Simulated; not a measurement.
`[SiH3]C1[SiH2][SiH2]1` → `C1[SiH2][SiH2]1` + `[SiH2]` at 500 K and 1 bar (silylene formation by 1,1-elimination).

Gas-phase electronic energies from the program, PBE0-D4/def2-TZVP geometries. CBS: MP2 limit from def2 TZ/QZ plus the TZ coupled-cluster correction, frozen cores. This one scheme is used for every species. Close contacts that the SMILES don't draw, and that count in the energies: H···Si 1.62 Å in `[SiH3]C1[SiH2][SiH2]1`.

```
                species  CCSD(T)/CBS energy (Eh)  H − E (kJ/mol)  S (J/(mol·K))
`[SiH3]C1[SiH2][SiH2]1`               -910.04689           248.2          417.9
      `C1[SiH2][SiH2]1`               -619.77066           192.4          344.0
               `[SiH2]`               -290.19011            48.0          226.5
```

H − E and S are ideal-gas, rigid-rotor, harmonic terms from PBE0-D4/def2-TZVP, for one conformer and one mirror image of each species. 1 Eh = 2625.50 kJ/mol, R = 8.31446 J/(mol·K).

Q: By hand: ΔE, ΔH, ΔS and ΔG.

A: ΔE = (-619.77066) + (-290.19011) − (-910.04689) = 0.08612 Eh = 226.1 kJ/mol. Δ(H − E) = 192.4 + 48.0 − 248.2 = -7.8, so ΔH = 218.3 kJ/mol. ΔS = 344.0 + 226.5 − 417.9 = 152.6 J/(mol·K). ΔG = 218.3 − 500 × (152.6)/1000 = 142.0 kJ/mol.

Q: By hand: the equilibrium constant, and the temperature at which ΔG would vanish if ΔH and ΔS stayed fixed.

A: log₁₀ K = −ΔG/(RT ln 10) = -14.8. ΔG = 0 at ΔH/ΔS = 1431 K.

The number of gas molecules changes by +1, which sets the sign of ΔS. A doubt of 5 kJ/mol in ΔE shifts log₁₀ K by 0.5 here. Other conformers and mirror images would add mixing entropy, several J/(mol·K) or more a flexible species. These are equilibria of isolated gas molecules and say nothing of rates. Largest T1 diagnostic: 0.015 (customary marks: 0.02 for closed shells, 0.045 for open ones).

Wall times of runs on species here (3 to 12 atoms): PBE0-D4/def2-TZVP relaxation (3 runs), 1.3 to 38 s each; PBE0-D4/def2-TZVP vibrational analysis (3 runs), 0.9 s to 2.2 min each. They ran on 2 to 4 threads of AMD EPYC 7B13 or Arm Neoverse V2 (where recorded). Some hosts were shared, and the program was a development build.
